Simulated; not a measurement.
`[SiH3][SiH2][GeH2][GeH2][GeH2][SiH3]` + `BNC` → `BN(C)[SiH2][SiH3]` + `[SiH3][GeH2][GeH2][GeH3]`  (cleavage of the Si–Ge bond)

Gas-phase electronic energies from the program, PBE0-D4/def2-TZVP geometries. CCSD(T)/CBS is the MP2 limit (def2-TZVPP, def2-QZVPP) plus CCSD(T) − MP2 in def2-TZVPP, frozen cores. Functionals use def2-TZVPP. HSE06 is defined as in plane-wave codes. For Ge outer-core shells are correlated without core-valence functions, which leaves a few kJ/mol of doubt a bond. Scalar relativity is left out up to krypton. One conformer a species, not always the lowest.

`[SiH3][SiH2][GeH2][GeH2][GeH2][SiH3]`:

Z-matrix (Å, degrees):
```
Si
Si 1 2.338
H 1 1.488 2 110.2
H 1 1.487 2 109.8 3 119.9
H 1 1.487 2 110.9 3 -120.0
Ge 2 2.383 1 112.4 3 -175.6
H 2 1.490 1 108.4 3 -54.6
H 2 1.490 1 109.7 3 63.0
Ge 6 2.427 2 111.0 1 -81.1
H 6 1.540 2 109.7 1 39.6
H 6 1.541 2 109.9 1 157.7
Ge 9 2.426 6 110.0 2 51.5
H 9 1.541 6 109.7 2 172.1
H 9 1.540 6 109.2 2 -69.7
Si 12 2.379 9 109.3 6 52.2
H 12 1.540 9 108.4 6 -68.4
H 12 1.540 9 110.4 6 173.8
H 15 1.487 12 109.2 9 73.1
H 15 1.487 12 109.6 9 -45.5
H 15 1.486 12 111.7 9 -166.2
```

`BNC`:

Z-matrix (Å, degrees):
```
C
N 1 1.444
H 1 1.090 2 109.0
H 1 1.094 2 111.6 3 119.5
H 1 1.094 2 111.6 3 -119.5
B 2 1.383 1 126.9 3 0.1
H 2 1.008 1 113.9 3 -179.9
H 6 1.197 2 118.8 1 180.0
H 6 1.199 2 118.9 1 -0.0
```

`BN(C)[SiH2][SiH3]`:

Cartesian coordinates in Å:
```
B -1.401 0.925 -0.086
N -0.734 -0.246 -0.440
C -1.366 -1.274 -1.259
Si 0.915 -0.581 0.068
Si 1.806 1.141 1.371
H -0.839 1.741 0.589
H -2.527 1.104 -0.459
H -2.380 -0.968 -1.519
H -0.804 -1.441 -2.183
H -1.417 -2.227 -0.723
H 1.747 -0.805 -1.151
H 0.923 -1.870 0.820
H 1.022 1.334 2.618
H 1.860 2.418 0.613
H 3.195 0.747 1.738
```

`[SiH3][GeH2][GeH2][GeH3]`:

Z-matrix (Å, degrees):
```
Si
Ge 1 2.378
H 1 1.487 2 111.4
H 1 1.487 2 109.7 3 120.7
H 1 1.487 2 109.3 3 -120.4
Ge 2 2.426 1 109.8 3 -178.8
H 2 1.541 1 109.8 3 61.9
H 2 1.540 1 110.6 3 -57.0
Ge 6 2.423 2 109.8 1 -53.9
H 6 1.540 2 110.5 1 -175.3
H 6 1.540 2 109.3 1 66.1
H 9 1.538 6 109.9 2 -55.6
H 9 1.538 6 109.7 2 63.5
H 9 1.538 6 111.3 2 -176.2
```

```json
{"level": "BLYP-D4", "ΔE (eV)": "0.06"}
{"level": "HSE06", "ΔE (eV)": "0.07"}
```

Q: What does CCSD(T)/CBS give? (Estimate.)

A: The calculation gave: +0.02 eV. The listed levels differ from it by 0.04, 0.05 eV.

Largest T1 diagnostic among the species: 0.013.

In def2-TZVPP, CCSD(T) changes the Hartree–Fock value by +0.21 eV (the triples alone add +0.03 eV) and MP2 changes it by +0.19 eV. The D4 term adds +0.09 eV with B3LYP and +0.06 eV with PBE0; it sums over pairs of atoms, weighted by their polarisabilities, and B3LYP, whose exchange is more repulsive, gets the larger term.

B3LYP here is the variant with VWN-RPA as its local correlation; programs differ in this.

CCSD(T)/CBS has its own doubt, a few kJ/mol and more with outer-core shells, so smaller differences from it don't rank the levels.

Wall-clock times of runs on species here (9 to 20 atoms): BLYP-D4/def2-TZVPP single point (4 runs), 0.75 to 4.1 s each on 3 to 6 threads, plus one NVIDIA H100 GPU for 2 of the runs; PBE0-D4/def2-TZVPP single point (4 runs), 0.85 to 8 s each on 3 to 6 threads, plus one NVIDIA H100 GPU for 2 of the runs; MP2/def2-QZVPP single point (4 runs), 4.6 to 40 s each on 3 to 6 threads, plus one NVIDIA H100 GPU for 2 of the runs; CCSD(T)/def2-TZVPP single point (4 runs), 10 s to 18 min each on 3 to 6 threads, plus one NVIDIA H100 GPU for 2 of the runs; PBE0-D4/def2-TZVP relaxation (4 runs), 4.7 to 45 s each on 3 to 6 threads, plus one NVIDIA H100 GPU for 2 of the runs; PBE0-D4/def2-TZVP vibrational analysis (3 runs), 28 s to 4.5 min each on 3 to 4 threads, plus one NVIDIA H100 GPU for one of the runs. They ran on Arm Neoverse V1 or Arm Neoverse V2 (where recorded). Some hosts and some GPUs were shared, so the times are rough. The program was a development build.
